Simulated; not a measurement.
Values are calculated unless marked as measured or tabulated.
The zinc ion Zn4+, 26 electrons, occupied as [Ar] 3d8.

Level of theory: Dirac Kohn-Sham, PBE, spin-unpolarised, spherical densities, finite nucleus; open shells fill j = l - 1/2 first; Fermi nuclear charge, rms radius 3.9283 fm (a radial shooting solver on a logarithmic mesh with Libxc functionals).

Energy parts (Ry):
| part | energy |
|---|---|
| total | -3582.57125 |
| kinetic | 3649.55208 |
| electron-nucleus | -8517.24122 |
| Hartree | 1424.36043 |
| exchange-correlation | -139.24254 |

Orbitals (lengths in bohr, moments of r in powers of bohr; r(90%) holds 90 % of the orbital's charge):
| orbital | occ. | eigenvalue (Ry) | r(90%) | small-component weight |
|---|---|---|---|---|
| 1s1/2 | 2 | -704.8893 | 0.0899 | 1.17e-02 |
| 2s1/2 | 2 | -90.11319 | 0.350 | 2.24e-03 |
| 2p1/2 | 2 | -79.94851 | 0.321 | 2.22e-03 |
| 2p3/2 | 4 | -78.19443 | 0.326 | 2.18e-03 |
| 3s1/2 | 2 | -14.31057 | 1.00 | 5.11e-04 |
| 3p1/2 | 2 | -11.06827 | 1.06 | 4.66e-04 |
| 3p3/2 | 4 | -10.83399 | 1.07 | 4.56e-04 |
| 3d3/2 | 4 | -5.40729 | 1.29 | 3.46e-04 |
| 3d5/2 | 4 | -5.37576 | 1.29 | 3.43e-04 |
| 4s1/2 | 0 | -3.64105 | 2.68 | 9.41e-05 |
| 4p1/2 | 0 | -2.90295 | 3.02 | 7.78e-05 |
| 4p3/2 | 0 | -2.87475 | 3.05 | 7.68e-05 |

The highest occupied level is 3d5/2 at -73.141 eV. The density falls to 0.001 e/bohr^3 at r = 2.41 bohr. Summed over all electrons, <r^2> = 10.86 bohr^2, which gives a Langevin (diamagnetic) susceptibility term of -8.6 x 10^-6 cm^3/mol. The electron density at the nucleus is 2.508e+04 e/bohr^3. For comparison, the ionisation energy in NIST's Atomic Spectra Database is 83 eV (semi-empirical). In exact Kohn-Sham theory the highest level is minus the ionisation energy, but local and semilocal functionals leave it too shallow, through self-interaction and a potential that decays too fast; potentials with the right tail come closer.

Beside tabulated values, note that spin-unpolarised runs miss the spin-polarisation part of the exchange energy of open shells.

Time and hardware: the run behind this took 0.13 s on one thread (processor not recorded).
